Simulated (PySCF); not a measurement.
All values below come from PBE0-D4/def2-TZVP (PySCF).

```python
import json, numpy as np
from pyscf import gto, dft
from fastk import lowrank_exchange
atoms = """
C      1.498414    -1.180445    -2.257193
N      1.234539    -0.610521    -1.276268
C      0.888862     0.065455    -0.078636
C     -0.477968    -0.314325     0.401177
C     -1.423154     0.569352     0.674543
H      0.948221     1.142576    -0.252529
H      1.641484    -0.189735     0.674908
H     -0.655164    -1.378261     0.530354
H     -2.393935     0.261772     1.043943
H     -1.261299     1.634132     0.539706
"""
def scf(charge, spin, dm0=None):
    mol = gto.M(atom=atoms, basis='def2-tzvp', ecp={}, charge=charge, spin=spin, verbose=4, max_memory=5040)
    mf = dft.KS(mol, xc='pbe0').density_fit(auxbasis="def2-universal-jkfit")
    mf.disp = 'd4'
    mf.grids.level = 3
    mf.conv_tol = 1e-8
    mf.max_cycle = 60
    mf.kernel(dm0)
    if not mf.converged:
        mf = mf.newton().run(mf.mo_coeff, mf.mo_occ).undo_soscf()
    return mf
mf = scf(0, 0)
lowrank_exchange(mf)  # same exchange matrices as the stock routine, built faster for response steps
e, occ = np.ravel(mf.mo_energy), np.ravel(mf.mo_occ)
ev = 27.211386245988
occupied, empty = np.sort(e[occ > 0]) * ev, np.sort(e[occ == 0]) * ev
print("highest occupied levels (eV):", np.round(occupied[-6:], 3))
print("lowest empty levels (eV):", np.round(empty[:6], 3))
res = dict(converged=bool(mf.converged), energy=mf.e_tot, dispersion=float(mf.get_dispersion()) if mf.do_disp() else 0.0, nlc=bool(mf.do_nlc()), nao=mf.mol.nao, cycles=mf.cycles,
           occupied=occupied[-8:].tolist(), empty=empty[:8].tolist(), dipole=mf.dip_moment().tolist(), s2=float(mf.spin_square()[0]),
           mulliken=mf.mulliken_pop(verbose=3)[1].tolist(), meta_lowdin=mf.mulliken_meta(verbose=3)[1].tolist())
mf.grids = dft.gen_grid.Grids(mf.mol).set(level=1).build()  # coarser grid for the response steps
for singlet, n in ((True, 6), (False, 3)):
    td = mf.TDA(); td.singlet = singlet; td.nstates = n; td.conv_tol = 1e-4; td.kernel(); td.analyze(verbose=3)
    res["singlets" if singlet else "triplets"] = dict(e=(td.e * ev).tolist(), converged=np.ravel(td.converged).tolist(), f=td.oscillator_strength().tolist() if singlet else None)
json.dump(res, open("result.json", "w"))
```

Output (fastk is a local helper that only speeds up exchange builds; the second block of atomic charges is the meta-Löwdin one):

```
nuclear repulsion = 143.100296484783
number of shells = 75
number of NR pGTOs = 270
number of NR cGTOs = 185
basis = def2-tzvp
ecp = {}

******** <class 'pyscf.df.df_jk.DFRKS'> ********
method = DFRKS
initial guess = minao
damping factor = 0
level_shift factor = 0
DIIS = <class 'pyscf.scf.diis.CDIIS'>
diis_start_cycle = 1
diis_space = 8
diis_damp = 0
SCF conv_tol = 1e-08
SCF conv_tol_grad = None
SCF max_cycles = 60
direct_scf = False
XC library pyscf.dft.libxc version 7.1.2
    S. Lehtola, C. Steigemann, M. J. T. Oliveira, and M. A. L. Marques,  SoftwareX 7, 1–5 (2018)
XC functionals = pbe0
    C. Adamo and V. Barone,  J. Chem. Phys. 110, 6158 (1999)
    M. Ernzerhof and G. E. Scuseria,  J. Chem. Phys. 110, 5029 (1999)
radial grids:
    Treutler-Ahlrichs [JCP 102, 346 (1995); DOI:10.1063/1.469408] (M4) radial grids

becke partition: Becke, JCP 88, 2547 (1988); DOI:10.1063/1.454033
grids dens level: 3
symmetrized grids: False
small_rho_cutoff = 0
Initial guess from minao.
tot grids = 119416
******** <class 'pyscf.df.df.DF'> ********
auxbasis = def2-universal-jkfit
Calc dispersion correction with DFTD4.
Parameters: xc=pbe0, atm=True
init E= -210.460650771039
  HOMO = -0.316087688103418  LUMO = -0.0734314404280809  gap/eV = 6.60301
cycle= 1 E= -209.905781876066  delta_E= 0.555  |g|= 0.323  |ddm|= 2.37
  HOMO = -0.261320898928531  LUMO = 0.0146706958524196  gap/eV = 7.51011
cycle= 2 E= -209.901204312901  delta_E= 0.00458  |g|= 0.349  |ddm|= 0.524
  HOMO = -0.301529684728514  LUMO = -0.0137585877977244  gap/eV = 7.83065
cycle= 3 E= -209.927919733338  delta_E= -0.0267  |g|= 0.127  |ddm|= 0.281
  HOMO = -0.307201176116722  LUMO = -0.0195006743896542  gap/eV = 7.82873
cycle= 4 E= -209.931062096051  delta_E= -0.00314  |g|= 0.041  |ddm|= 0.0818
  HOMO = -0.303736240100809  LUMO = -0.0154361531399232  gap/eV = 7.84504
cycle= 5 E= -209.931414542513  delta_E= -0.000352  |g|= 0.00829  |ddm|= 0.0251
  HOMO = -0.303797792866239  LUMO = -0.0155686791252236  gap/eV = 7.84311
cycle= 6 E= -209.93142980725  delta_E= -1.53e-05  |g|= 0.00304  |ddm|= 0.00777
  HOMO = -0.303912170953832  LUMO = -0.015672259858178  gap/eV = 7.84341
cycle= 7 E= -209.931431887716  delta_E= -2.08e-06  |g|= 0.000867  |ddm|= 0.00226
  HOMO = -0.303904215299827  LUMO = -0.0156538121530261  gap/eV = 7.84369
cycle= 8 E= -209.931432065447  delta_E= -1.78e-07  |g|= 8.57e-05  |ddm|= 0.000617
  HOMO = -0.303903227923239  LUMO = -0.0156532753343228  gap/eV = 7.84368
cycle= 9 E= -209.931432067296  delta_E= -1.85e-09  |g|= 2.23e-05  |ddm|= 0.000132
  HOMO = -0.303902728122704  LUMO = -0.0156523615574429  gap/eV = 7.84369
Extra cycle  E= -209.931432067124  delta_E= 1.72e-10  |g|= 3.6e-05  |ddm|= 4.36e-05
converged SCF energy = -209.931432067124
highest occupied levels (eV): [-12.374 -11.028  -9.759  -9.614  -8.755  -8.27 ]
lowest empty levels (eV): [-0.426  0.679  0.773  1.423  1.971  2.255]
Calc dispersion correction with DFTD4.
Parameters: xc=pbe0, atm=True
Dipole moment(X, Y, Z, Debye): -1.11335,  1.80463,  3.29456
 ** Mulliken atomic charges  **
charge of    0C =     -0.26643
charge of    1N =      0.05209
charge of    2C =     -0.09077
charge of    3C =     -0.11860
charge of    4C =     -0.27029
charge of    5H =      0.14039
charge of    6H =      0.14931
charge of    7H =      0.13481
charge of    8H =      0.13868
charge of    9H =      0.13081
 ** Mulliken atomic charges  **
charge of    0C =     -0.13308
charge of    1N =     -0.07706
charge of    2C =     -0.11294
charge of    3C =     -0.10429
charge of    4C =     -0.25267
charge of    5H =      0.14345
charge of    6H =      0.14959
charge of    7H =      0.12907
charge of    8H =      0.13461
charge of    9H =      0.12333
tot grids = 38200

******** <class 'pyscf.tdscf.rks.TDA'> for <class 'pyscf.df.df_jk.DFRKS'> ********
nstates = 6 singlet
deg_eia_thresh = 1.000e-03
wfnsym = None
conv_tol = 0.0001
eigh lindep = 1e-12
eigh level_shift = 0
eigh max_cycle = 100

Excitation energies (eV)
[7.34657555 7.63404413 7.7157626  7.82301813 7.93418202 8.14093787]

** Singlet excitation energies and oscillator strengths **
Excited State   1:      7.34658 eV    168.76 nm  f=0.0411
Excited State   2:      7.63404 eV    162.41 nm  f=0.0956
Excited State   3:      7.71576 eV    160.69 nm  f=0.0047
Excited State   4:      7.82302 eV    158.49 nm  f=0.0176
Excited State   5:      7.93418 eV    156.27 nm  f=0.0440
Excited State   6:      8.14094 eV    152.30 nm  f=0.1252

******** <class 'pyscf.tdscf.rks.TDA'> for <class 'pyscf.df.df_jk.DFRKS'> ********
nstates = 3 triplet
deg_eia_thresh = 1.000e-03
wfnsym = None
conv_tol = 0.0001
eigh lindep = 1e-12
eigh level_shift = 0
eigh max_cycle = 100

Excitation energies (eV)
[4.43575417 5.7938004  5.89091622]

** Triplet excitation energies and oscillator strengths **
Excited State   1:      4.43575 eV    279.51 nm  f=0.0000
Excited State   2:      5.79380 eV    213.99 nm  f=0.0000
Excited State   3:      5.89092 eV    210.47 nm  f=0.0000
```

Cost: very roughly 40 core-seconds.
